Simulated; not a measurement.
One change: `C=NBF` becomes `C=N[BH][AlH][NH2]`.

PBE0-D4/def2-TZVP geometries, multiplicity 1. Each molecule was computed in one conformer, which needn't be the lowest.

```csv
property,`C=NBF`
HOMO–LUMO gap (PBE0/def2-TZVPP) / eV,6.46
"ideal-gas entropy at 298 K and 1 bar (rigid rotor, harmonic PBE0-D4/def2-TZVP) / J/(mol·K)",292
LUMO energy (PBE0/def2-TZVPP) / eV,-1.32
LUMO energy (B3LYP/def2-TZVPP) / eV,-1.58
HOMO–LUMO gap (ωB97M-V/def2-TZVPP) / eV,11.00
HOMO–LUMO gap (PBE/def2-TZVPP) / eV,3.97
```

What does the change do to each property? (Best estimate.)

Computed: 
```csv
property,`C=N[BH][AlH][NH2]`,shift
HOMO–LUMO gap (PBE0/def2-TZVPP) / eV,5.62,-0.84
"ideal-gas entropy at 298 K and 1 bar (rigid rotor, harmonic PBE0-D4/def2-TZVP) / J/(mol·K)",361,69
LUMO energy (PBE0/def2-TZVPP) / eV,-1.21,0.11
LUMO energy (B3LYP/def2-TZVPP) / eV,-1.39,0.19
HOMO–LUMO gap (ωB97M-V/def2-TZVPP) / eV,9.38,-1.62
HOMO–LUMO gap (PBE/def2-TZVPP) / eV,3.80,-0.17
```

With PBE0 the HOMO rises by 0.95 eV and the LUMO rises by 0.11 eV, so the gap narrows by about 0.84 eV. PBE moves the HOMO by 0.63 eV and ωB97M-V by 1.25 eV. The zero-point energy changes by 79.4 kJ/mol with +12 modes. Modes under 60 cm⁻¹, often nearly free rotors, make the harmonic entropy too high.

B3LYP here is the variant with VWN-RPA as its local correlation; programs differ in this.

Positive LUMOs are unbound, so they and the gaps depend on the basis.

Wall-clock times of runs on species here (7 to 11 atoms): PBE0-D4/def2-TZVPP single point (2 runs), 2.1 to 2.2 s each; B97M-V/def2-TZVPP single point (2 runs), 7 to 7.5 s each; PBE0-D4/def2-TZVP relaxation (2 runs), 33 to 57 s each; PBE0-D4/def2-TZVP vibrational analysis (2 runs), 64 s to 1.9 min each. They ran on 2 to 4 threads of Arm Neoverse V1 (where recorded). Some hosts were shared with other jobs. The program was a development build.
